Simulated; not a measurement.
Geometry optimisation, RKS CAM-B3LYP/def2-SVP.

The input (input.yaml):

```yaml
crystal:
  periodic: [false, false, false]
  atoms:
    - { symbol: Cl, position_ang: [0.4424, -1.0304, 2.1867] }
    - { symbol: C, position_ang: [0.1073, -0.4073, 0.7006] }
    - { symbol: C, position_ang: [-0.2464, -0.5424, -0.5493] }
    - { symbol: I, position_ang: [-0.6485, -1.5614, -2.022] }
    - { symbol: C, position_ang: [0.0903, 0.7863, -0.0827] }
    - { symbol: H, position_ang: [1.0371, 1.2264, -0.3624] }
    - { symbol: H, position_ang: [-0.98801, -0.80477, -1.3038] }
basis:
  gaussian: { orbitals: def2-SVP }
hamiltonian:
  xc: cam_b3lyp
relax:
  f_tol: 0.02
  max_steps: 50
output:
  orbitals: {}
```

Launched with:

```bash
$ dft run input.yaml --threads 2 --pin off --max-ram 3072MiB --backend cpu --events-out ev --progress --plain --runs-dir out
```

Q: Where does it end, and by what steps?

A: It converged. After 14 steps the energy has fallen by 16.882 eV; H7 moved furthest, 0.98 Å. The start is strongly strained (largest force component 33 eV/Å), so its close contacts needn't be bonds. Parted: I4–H7 (1.10 → 2.72 Å).

| step | energy less start (eV) | largest force component (eV/Å) | accepted |
| --- | --- | --- | --- |
| 0 | 0.0000 | 33.077 | yes |
| 1 | -8.8850 | 10.114 | yes |
| 2 | -12.8131 | 4.790 | yes |
| 3 | -15.0692 | 2.113 | yes |
| 4 | -16.1374 | 1.631 | yes |
| 5 | -16.6658 | 0.846 | yes |
| 6 | -16.3760 | 4.328 | no |
| 7 | -16.8095 | 0.603 | yes |
| 8 | -16.8624 | 0.335 | yes |
| 9 | -16.8754 | 0.230 | yes |
| 10 | -16.8803 | 0.129 | yes |
| 11 | -16.8814 | 0.067 | yes |
| 12 | -16.8814 | 0.040 | yes |
| 13 | -16.8809 | 0.074 | no |
| 14 | -16.8816 | 0.006 | yes |

```xyz
7
Properties=species:S:1:pos:R:3
Cl 0.407 -1.214 2.103
C 0.152 -0.422 0.642
C -0.544 -0.476 -0.639
I 0.023 -1.942 -2.162
C 0.419 0.554 -0.173
H 0.955 1.458 -0.445
H -1.618 -0.291 -0.759
```

Whether the end is a true minimum wasn't checked by a vibrational analysis.

The run took 45 s on 2 threads of Arm Neoverse V2, with other jobs on the host, peak memory 0.26 GiB.
